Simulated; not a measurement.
All-electron atom: Ta4+ in [Xe] 4f14 6s1 (not the ground configuration).

Calculated with a radial shooting solver on a logarithmic mesh with Libxc functionals: Dirac Kohn-Sham, SOGGA, spin-unpolarised, spherical densities, finite nucleus; Fermi nuclear charge, rms radius 5.3507 fm.

Energy parts (hartree):
total: -15615.1878
kinetic: 17521.1400
electron-nucleus: -38829.0445
Hartree: 6003.3548
exchange-correlation: -310.6381

Orbitals (lengths in bohr, moments of r in powers of bohr; <r^-3> diverges for s and p1/2):
orbital  occ.  eigenvalue (hartree)       <r^4>  <r^-3>   <1/r>
1s1/2       2             -2472.313   6.216e-07       -   85.37
2s1/2       2             -425.9345  0.00009350       -   20.73
2p1/2       2             -407.2622  0.00005643       -   20.71
2p3/2       4             -360.6122  0.00008127   15570   17.50
3s1/2       2             -98.86165    0.003469       -   7.609
3p1/2       2             -90.53894    0.003068       -   7.527
3p3/2       4             -80.49648    0.004021    3500   6.697
3d3/2       4             -66.39975    0.002744   604.0   6.591
3d5/2       6             -64.21134    0.002980   516.2   6.393
4s1/2       2             -21.49015     0.08240       -   3.194
4p1/2       2             -18.05625     0.09048       -   3.085
4p3/2       4             -15.74200      0.1190   806.7   2.795
4d3/2       4             -10.08965      0.1556   121.4   2.578
4d5/2       6              -9.66454      0.1698   101.5   2.508
4f5/2       6              -2.63509      0.5824   17.87   2.026
4f7/2       8              -2.56178      0.6248   17.03   1.996
5s1/2       2              -4.34445       2.560       -   1.237
5p1/2       2              -3.32743       3.812       -   1.116
5p3/2       4              -2.98403       5.101   118.7   1.022
6s1/2       1              -1.40225       66.90       -  0.5188

The highest occupied level is 6s1/2 at -38.157 eV. Summed over all electrons, <r^2> = 33.35 bohr^2, which gives a Langevin (diamagnetic) susceptibility term of -26.4 x 10^-6 cm^3/mol. The density falls to 0.001 e/bohr^3 at r = 3.61 bohr. The electron density at the nucleus is 1.311e+06 e/bohr^3.

The run behind this needed 0.14 s of wall time on one thread (processor not recorded).
